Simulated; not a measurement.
The same ligand exchange along the group F, Cl, Br.

Gas-phase electronic energies from the program, PBE0-D4/def2-TZVP geometries. CBS: MP2 limit from def2 TZ/QZ plus the TZ coupled-cluster correction, frozen cores. This one scheme is used for every species. Functionals use def2-TZVPP. B3LYP here is the variant with VWN-RPA as its local correlation; programs differ in this. For Br outer-core shells are correlated without core-valence functions, which leaves a few kJ/mol of doubt a bond. Scalar relativity is left out up to krypton. Each species was taken in one conformer, which may not be the lowest.

| reaction | B2PLYP (kcal/mol) | B3LYP-D4 (kcal/mol) | ωB97X-V (kcal/mol) | CCSD(T)/CBS(def2) (kcal/mol) |
| --- | --- | --- | --- | --- |
| `CO[SiH](O)F` + NH₃ → `CO[SiH](N)F` + H₂O | 11.9 | 11.4 | 11.3 | 10.9 |
| `CO[SiH](O)Cl` + NH₃ → `CO[SiH](N)Cl` + H₂O | 12.0 | 11.5 | 11.3 | 10.9 |
| `CO[SiH](O)Br` + NH₃ → `CO[SiH](N)Br` + H₂O | 11.8 | 11.3 | 11.2 | 10.7 |

Largest T1 diagnostic: 0.011, for `CO[SiH](O)F`.

Wall times of runs on species here (3 to 11 atoms): PBE0-D4/def2-TZVPP single point (8 runs), 0.2 to 7.5 s each; PBE0-D4/def2-TZVP vibrational analysis (5 runs), 0.8 s to 2.7 min each. They ran on 2 to 4 threads of AMD EPYC 7R13 or Arm Neoverse V1 (where recorded). Some hosts were shared with other jobs. The program was a development build.
